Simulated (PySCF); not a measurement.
## Telling isomers of C$_{9}$H$_{11}$F apart by NMR

Theoretical values (PySCF 2.14): GFN2-xTB structure, shieldings: GIAO PBE0/pcSseg-1. Relativity neglected, averaged over atoms made equivalent by symmetry, fast rotation or ring inversion, one computed conformer, no solvent model.

References, each an isolated molecule treated in the same way: ¹H (σref 31.72) and ¹³C (σref 186.93) against TMS. Splittings of carbon signals by F and P are missing where no couplings were computed. Where no couplings were computed, multiplicities follow the n + 1 count of equivalent neighbours, and m marks all less simple cases (inequivalent or close neighbours, rings, F or P nearby). Shifts are as computed. Against solution values, carbons near 30 ppm lie about +3 ppm off and those near 130 ppm about +5 ppm. Of 1309 compounds with measured shifts, 239 miss one by over three times the rms of a fit or turn the order of signals round; such compounds aren't used in these exercises.

(1) Tabulate the signals of `C=CC1=CC(C)=C[C@@H](F)C1`, `C#C/C(F)=C/[C@H](C)C(=C)C`, `C=C(F)C(=C)C#CC(C)C`, `C=CC1=CC(CF)=CCC1` and their relative energies.

(2) What is the quickest way to tell C=CC1=CC(C)=C[C@@H](F)C1 from C=C(F)C(=C)C#CC(C)C?

(3) What is the quickest way to tell C=C(F)C(=C)C#CC(C)C from C=CC1=CC(CF)=CCC1?

(4) What is the quickest way to tell C=CC1=CC(C)=C[C@@H](F)C1 from C#C/C(F)=C/[C@H](C)C(=C)C?

## Answers

(1) 
```json
{"SMILES": "C=CC1=CC(C)=C[C@@H](F)C1", "carbon types": "2×C 4×CH 2×CH2 1×CH3", "δC": "146.7, 146.7, 144.1, 134.0, 125.6, 120.2, 85.9, 32.8, 25.0", "δH": "6.73 (m, 1H), 6.16 (s, 1H), 6.11 (m, 1H), 5.77 (m, 1H), 5.55 (m, 1H), 5.21 (m, 1H), 2.99 (m, 1H), 2.23 (m, 1H), 2.04 (s, 3H)", "E rel. (kcal/mol)": "0.0"}
{"SMILES": "C#C/C(F)=C/[C@H](C)C(=C)C", "carbon types": "3×C 3×CH 1×CH2 2×CH3", "δC": "157.5, 150.8, 136.3, 114.6, 90.3, 80.7, 40.1, 26.8, 20.4", "δH": "5.22 (br s, 1H), 5.19 (m, 1H), 5.02 (br s, 1H), 3.38 (m, 1H), 2.84 (s, 1H), 1.92 (s, 3H), 1.23 (d, 3H)", "E rel. (kcal/mol)": "47.3"}
{"SMILES": "C=C(F)C(=C)C#CC(C)C", "carbon types": "4×C 1×CH 2×CH2 2×CH3", "δC": "173.2, 130.1, 129.8, 107.9, 101.1, 83.8, 25.0, 24.0", "δH": "6.13 (m, 1H), 5.90 (m, 1H), 5.36 (m, 1H), 5.16 (m, 1H), 2.75 (sept, 1H), 1.28 (d, 6H)", "E rel. (kcal/mol)": "38.1"}
{"SMILES": "C=CC1=CC(CF)=CCC1", "carbon types": "2×C 3×CH 4×CH2", "δC": "146.3, 143.9, 140.8, 129.1, 127.5, 119.2, 87.2, 26.3, 25.2", "δH": "6.66 (m, 1H), 6.27 (m, 1H), 5.74 (m, 1H), 5.60 (m, 1H), 5.48 (m, 1H), 5.25 (m, 2H), 2.39 (m, 2H), 2.34 (m, 2H)", "E rel. (kcal/mol)": "4.5"}
```

Energies are electronic energies at PBE0/pcSseg-1 on these geometries, without zero-point or thermal terms, each for the one conformer computed, which needn't be the lowest.

(2) Count the carbon signals: 9 against 8. The first has an alkene CH at 146.7 ppm, the second an alkyne carbon (C) at 83.8 ppm. Their most deshielded carbons lie at 146.7 and 173.2 ppm. In the proton spectra the most deshielded non-exchanging signals are 6.73 (m, 1H) and 6.13 (m, 1H).

(3) Count the carbon signals: 8 against 9. The first has a methyl carbon (CH3) at 25.0 ppm, the second an alkene CH at 146.3 ppm. Their most deshielded carbons lie at 173.2 and 146.3 ppm. In the proton spectra the most deshielded non-exchanging signals are 6.13 (m, 1H) and 6.66 (m, 1H).

(4) Both give the same number of carbon signals, but DEPT or the intensities differ. The first has an allylic sp3 CH2 at 32.8 ppm, the second an alkyne carbon (C) at 80.7 ppm. Their most deshielded carbons lie at 146.7 and 157.5 ppm. In the proton spectra the most deshielded non-exchanging signals are 6.73 (m, 1H) and 5.22 (br s, 1H).

Timing: 4 timed runs behind this (PBE0/pcSseg-1 NMR shielding; inputs of 21 atoms) took 47 s to 1.7 min of wall time each, on one thread of various Arm Neoverse processors. The hosts were shared with other jobs, which can slow a run.
